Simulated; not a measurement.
Reactions of C2H6MoO2, SMILES `[CH3][Mo]([CH3])(=[O])=[O]`.

Isolated molecules relaxed with PBE0-D4/def2-TZVP; ΔE leaves out vibrations. CBS: MP2 limit from def2 TZ/QZ plus the TZ coupled-cluster correction, frozen cores. This one scheme is used for every species. DFT in def2-TZVPP. def2 core potentials past Kr. For Mo outer-core shells are correlated without core-valence functions, which leaves a few kJ/mol of doubt a bond. Each species was taken in one conformer, which may not be the lowest.

```csv
reaction,CCSD(T)/def2-SVP (kcal/mol),r2SCAN-D4 (kcal/mol),CCSD(T)/CBS(def2) (kcal/mol)
`[CH3][Mo]([CH3])(=[O])=[O]` + H₂O → `[CH3][Mo](=[O])(=[O])[OH]` + CH₄,-33.4,-31.7,-28.3
`[CH3][Mo]([CH3])(=[O])=[O]` + NH₃ → `[CH3][Mo]([NH2])(=[O])=[O]` + CH₄,-28.0,-24.8,-23.7
`[CH3][Mo]([CH3])(=[O])=[O]` + HCl → `[CH3][Mo](=[O])(=[O])[Cl]` + CH₄,-38.8,-38.8,-37.4
`[CH3][Mo]([CH3])(=[O])=[O]` + H–F → `[CH3][Mo](=[O])(=[O])[F]` + CH₄,-39.4,-38.8,-33.9
```

Largest T1 diagnostic: 0.025, for `[CH3][Mo]([CH3])(=[O])=[O]`, so its coupled-cluster energy is less sure.

Wall times of runs on species here: CCSD(T)/def2-TZVPP single point (10 runs), 0.25 s to 3.5 min each. They ran on 2 to 4 threads of various AMD EPYC, Arm Neoverse and Intel Xeon processors (where recorded), plus one NVIDIA H100 GPU for one of the runs. Some shared hosts and GPUs; development build.
